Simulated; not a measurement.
The same β-hydride elimination along the group B, Al, Ga.

Gas-phase electronic energies from the program, PBE0-D4/def2-TZVP geometries. CCSD(T)/CBS adds triple-zeta CCSD(T) − MP2 to the extrapolated MP2 energy (def2 sets, frozen cores). This one scheme is used for every species. Functionals use def2-TZVPP. For Ga, Se outer-core shells are correlated without core-valence functions, which leaves a few kJ/mol of doubt a bond. Scalar relativity is left out up to krypton. Each species was taken in one conformer, which may not be the lowest.

```json
{"reaction": "`CCB[SeH]` → `B[SeH]` + `C=C`", "MP2/CBS(def2) (eV)": "1.63", "ωB97M-V (eV)": "1.55"}
{"reaction": "`C[CH2][AlH][SeH]` → `[AlH2][SeH]` + `C=C`", "MP2/CBS(def2) (eV)": "1.56", "ωB97M-V (eV)": "1.47"}
{"reaction": "`C[CH2][GaH][SeH]` → `[GaH2][SeH]` + `C=C`", "MP2/CBS(def2) (eV)": "1.58", "ωB97M-V (eV)": "1.39"}
```

Problem. Give the CCSD(T)/CBS values in the same order. (An estimate is asked.)

Solution. Computed: 1.50, 1.43, 1.42 eV.

Largest T1 diagnostic: 0.013, for `B[SeH]`.

Wall times of runs on species here: PBE0-D4/def2-TZVP vibrational analysis (5 runs), 12 s to 1.9 min each. They ran on 2 to 4 threads of AMD EPYC 7R13 (where recorded). Some shared hosts; development build.
